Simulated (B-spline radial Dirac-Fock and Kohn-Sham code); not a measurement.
# Electron momentum distribution of Ra²¹⁺: Compton profiles

System: radium as Ra²¹⁺, [Kr] 4d10 4f14 5s2 5p5.

Input of the calculation (task.json; shells as n, l, electrons):

```json
{"items": [{
  "Z": 88,
  "q": 21,
  "cfg": [[1, 0, 2], [2, 0, 2], [2, 1, 6], [3, 0, 2], [3, 1, 6], [3, 2, 10], [4, 0, 2], [4, 1, 6], [4, 2, 10], [4, 3, 14], [5, 0, 2], [5, 1, 5]],
  "A": 226,
  "rrms": 5.7211,
  "do": ["scatter"],
  "s": [0.0, 0.05, 0.1, 0.15, 0.2, 0.25, 0.3, 0.35, 0.4, 0.45, 0.5, 0.6, 0.7, 0.8, 0.9, 1.0, 1.1, 1.2, 1.4, 1.6, 1.8, 2.0, 2.5, 3.0, 3.5, 4.0, 5.0, 6.0],
  "pz": [0, 0.1, 0.14, 0.2, 0.28, 0.4, 0.56, 0.79, 1.1, 1.6, 2.2, 3.1, 4.4, 6.2, 8.7, 12.0, 17.0, 25.0, 35.0, 49.0, 69.0],
  "hv_scatter": [2000, 8047.8, 10000, 17479.3, 20000, 100000, 500000, 1000000]
}]}
```

Command: `python xray_run.py task.json out`

The computed values come from a radial B-spline solver: the impulse approximation on configuration-average Dirac-Fock orbitals. pz is in atomic units of momentum; subshell profiles are per electron, for a selection of subshells; open shells are spread over both j values by their weights.

```
  pz  J total   J 3p1/2   J 3d5/2   J 5p3/2
   0    4.154    0.0363    0.0266     0.165
0.28    4.140    0.0363    0.0266     0.165
 0.4    4.126    0.0363    0.0266     0.165
0.56    4.100    0.0363    0.0266     0.164
0.79    4.046    0.0363    0.0266     0.163
 1.1    3.944    0.0363    0.0266     0.158
 1.6    3.719    0.0363    0.0266     0.139
 2.2    3.393    0.0363    0.0266     0.103
 3.1    2.938    0.0361    0.0266    0.0474
 4.4    2.490    0.0354    0.0265    0.0166
 6.2    1.946    0.0332    0.0263    0.0141
 8.7    1.251    0.0276    0.0251   0.00438
  12   0.7422    0.0180    0.0216   0.00156
  17   0.3947   0.00663    0.0139  0.000978
  25   0.1732   0.00153   0.00491  0.000137
  35  0.07643   0.00131   0.00111  0.000101
  49  0.03094  0.000794  0.000151  4.95e-05
  69  0.01188  0.000258  1.31e-05  1.14e-05
```

J(0) = 4.154. The 5p3/2 subshell gives the largest part, 13 %.

Mean momentum ⟨p⟩ by subshell (a.u.): 1s1/2 102, 2s1/2 36.5, 2p1/2 47.5, 2p3/2 39.2, 3s1/2 18.2, 3p1/2 21.7, 3p3/2 19.2, 3d3/2 23.1, 3d5/2 22.3, 4s1/2 9.70, 4p1/2 10.9, 4p3/2 9.88, 4d3/2 11.1, 4d5/2 10.8, 4f5/2 11.7, 4f7/2 11.6, 5s1/2 5.15, 5p1/2 5.61, 5p3/2 5.23.
